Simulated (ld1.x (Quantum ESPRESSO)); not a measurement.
**Pseudopotential generation for mendelevium: TM, Wu–Cohen, scalar-relativistic.**

* Element: mendelevium
* Generator: ld1.x (Quantum ESPRESSO) 7.5
* Type: norm-conserving Troullier–Martins (Kleinman–Bylander form)
* Functional: Wu–Cohen
* Relativity: scalar-relativistic
* Frozen core: [Xe] 4f14 5d10
* Valence charge: 23
* Reference configuration: 5f13 6s2 6p6 6d0 7s0 7p0 (charge +2)
* Partial waves: 6s (bound): rc 1.15 bohr; 6p (bound): rc 1.60 bohr; 6d (bound, empty): rc 3.40 bohr; 5f (bound): rc 0.85 bohr
* Local potential: all-electron potential smoothed inside 0.80 bohr (lloc = -1)
* Core correction: Bessel-smoothed model core inside 0.75 bohr

Results:

```json
{
  "Cutoffs needed": "300 Ry and over 300 Ry (the cutoffs (Ry, on a coarse ladder) from which the occupation-weighted sum of valence levels, in a spherical-Bessel basis at the reference potential, stays within 10 and 1 mRy of its value at 400 Ry)",
  "Ghost test": "ghost states, extra bound levels that the all-electron valence spectrum of the same l lacks: s at -967.9 eV, p at -549.5 eV, d at -222.5 eV, s at -61.4 eV; a true bound ghost makes a file unfit for plane-wave use (spherical-Bessel basis up to 400 Ry, 20 bohr box)",
  "Configuration tests": "6 of 7 tests not solved or not reliable; not counted: 5f12 6s2 6p6 6d1 7s2 7p0 (solver errors, printed error -4761 eV); 5f12 6s2 6p6 6d0 7s0 7p0 (solver errors, printed error -4694 eV); 5f13 6s2 6p5 6d0 7s2 7p0 (solver errors, printed error -13.2 eV); 3 more"
}
```

Generation and tests took about 3.8 s on one core of a shared server CPU.
